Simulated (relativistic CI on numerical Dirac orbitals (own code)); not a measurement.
Inner-shell lines of Ga XXVI

Computed by Dirac-Coulomb-Breit CI, KLI orbitals optimised for each configuration, QED by a radiative potential, unscaled Slater integrals (own radial code, finite nucleus).

Configurations in the expansion: 1s2.2s2.2p2, 1s.2s2.2p3, 1s.2s2.2p2.3p, 1s.2s.2p3.3p, 1s2.2s.2p3, 1s.2s.2p4. Levels of other configurations are missing.

The table holds the strongest lines. The upper levels have an inner-shell vacancy. Auger decay, open to those above the ionisation limit, is not computed, and radiative decays to configurations outside the model are missing too. Absolute energies can be off by a few tenths of a per cent, so close lines can change order. LS names give the leading component, which can be well under half, for lower levels too. Brackets number the levels in order of energy.

| E (eV) | Upper | Lower | A (s⁻¹) | gA (s⁻¹) |
| --- | --- | --- | --- | --- |
| 9392.4 | 1s.2s2.2p3 3D°_3 [19] | 1s2.2s2.2p2 1D_2 [4] | 2.02e+14 | 1.41e+15 |
| 9393.2 | 1s.2s.2p4 1D_2 [38] | 1s2.2s.2p3 1P°_1 [15] | 2.61e+14 | 1.30e+15 |
| 9399.0 | 1s.2s.2p4 3P_2 [35] | 1s2.2s.2p3 1D°_2 [14] | 2.14e+14 | 1.07e+15 |
| 9403.5 | 1s.2s.2p4 3D_3 [32] | 1s2.2s.2p3 3P°_2 [12] | 2.60e+14 | 1.82e+15 |
| 9408.2 | 1s.2s.2p4 3D_2 [31] | 1s2.2s.2p3 3P°_1 [11] | 3.14e+14 | 1.57e+15 |
| 9411.0 | 1s.2s2.2p3 1D°_2 [21] | 1s2.2s2.2p2 1D_2 [4] | 2.50e+14 | 1.25e+15 |
| 9412.5 | 1s.2s.2p4 3P_2 [35] | 1s2.2s.2p3 3S°_1 [13] | 3.30e+14 | 1.65e+15 |
| 9413.3 | 1s.2s.2p4 5P_3 [25] | 1s2.2s.2p3 5S°_2 [6] | 4.45e+14 | 3.12e+15 |
| 9414.7 | 1s.2s.2p4 3P_2 [29] | 1s2.2s.2p3 3D°_3 [9] | 4.67e+14 | 2.33e+15 |
| 9415.3 | 1s.2s.2p4 3P_0 [33] | 1s2.2s.2p3 3P°_1 [11] | 1.09e+15 | 1.09e+15 |
| 9417.4 | 1s.2s.2p4 1D_2 [38] | 1s2.2s.2p3 1D°_2 [14] | 3.41e+14 | 1.70e+15 |
| 9417.8 | 1s.2s.2p4 1P_1 [40] | 1s2.2s.2p3 1P°_1 [15] | 5.29e+14 | 1.59e+15 |
| 9418.8 | 1s.2s.2p4 3P_1 [34] | 1s2.2s.2p3 3P°_0 [10] | 4.47e+14 | 1.34e+15 |
| 9422.7 | 1s.2s2.2p3 3D°_3 [19] | 1s2.2s2.2p2 3P_2 [3] | 2.89e+14 | 2.02e+15 |
| 9423.2 | 1s.2s2.2p3 3D°_2 [18] | 1s2.2s2.2p2 3P_1 [2] | 3.92e+14 | 1.96e+15 |
| 9423.6 | 1s.2s.2p4 3P_2 [29] | 1s2.2s.2p3 3D°_2 [8] | 8.61e+14 | 4.31e+15 |
| 9428.6 | 1s.2s2.2p3 1P°_1 [26] | 1s2.2s2.2p2 1S_0 [5] | 4.95e+14 | 1.48e+15 |
| 9428.6 | 1s.2s.2p4 3D_2 [31] | 1s2.2s.2p3 3D°_3 [9] | 3.01e+14 | 1.50e+15 |
| 9429.3 | 1s.2s.2p4 3D_3 [32] | 1s2.2s.2p3 3D°_3 [9] | 6.13e+14 | 4.29e+15 |
| 9429.4 | 1s.2s.2p4 3D_1 [30] | 1s2.2s.2p3 3D°_1 [7] | 1.14e+15 | 3.41e+15 |
| 9431.4 | 1s.2s2.2p3 3S°_1 [20] | 1s2.2s2.2p2 3P_2 [3] | 3.26e+14 | 9.78e+14 |
| 9431.7 | 1s.2s.2p4 3S_1 [36] | 1s2.2s.2p3 3P°_2 [12] | 7.61e+14 | 2.28e+15 |
| 9431.8 | 1s.2s.2p4 5P_2 [27] | 1s2.2s.2p3 5S°_2 [6] | 5.03e+14 | 2.51e+15 |
| 9432.3 | 1s.2s.2p4 3P_1 [39] | 1s2.2s.2p3 3S°_1 [13] | 5.15e+14 | 1.55e+15 |
| 9436.0 | 1s.2s2.2p3 3D°_1 [17] | 1s2.2s2.2p2 3P_0 [1] | 6.38e+14 | 1.91e+15 |
| 9438.1 | 1s.2s2.2p3 3P°_2 [24] | 1s2.2s2.2p2 1D_2 [4] | 7.83e+14 | 3.91e+15 |
| 9438.3 | 1s.2s.2p4 5P_1 [28] | 1s2.2s.2p3 5S°_2 [6] | 4.86e+14 | 1.46e+15 |
| 9439.5 | 1s.2s2.2p3 3S°_1 [20] | 1s2.2s2.2p2 3P_1 [2] | 9.22e+14 | 2.77e+15 |
| 9441.4 | 1s.2s2.2p3 1D°_2 [21] | 1s2.2s2.2p2 3P_2 [3] | 8.17e+14 | 4.09e+15 |
| 9442.1 | 1s.2s.2p4 1P_1 [40] | 1s2.2s.2p3 1D°_2 [14] | 9.11e+14 | 2.73e+15 |
| 9445.0 | 1s.2s.2p4 3P_1 [34] | 1s2.2s.2p3 3D°_2 [8] | 6.05e+14 | 1.82e+15 |
| 9447.1 | 1s.2s2.2p3 3P°_1 [23] | 1s2.2s2.2p2 3P_2 [3] | 5.82e+14 | 1.75e+15 |
| 9453.0 | 1s.2s2.2p3 1P°_1 [26] | 1s2.2s2.2p2 1D_2 [4] | 8.71e+14 | 2.61e+15 |
| 9454.7 | 1s.2s.2p4 3P_2 [35] | 1s2.2s.2p3 3D°_3 [9] | 3.29e+14 | 1.64e+15 |
| 10866.0 | 1s.2s.2p3.3p 5P_3 [71] | 1s2.2s.2p3 5S°_2 [6] | 1.18e+14 | 8.24e+14 |

Run time: the calculation behind this took 0.65 s (wall time) on one thread (processor not recorded).
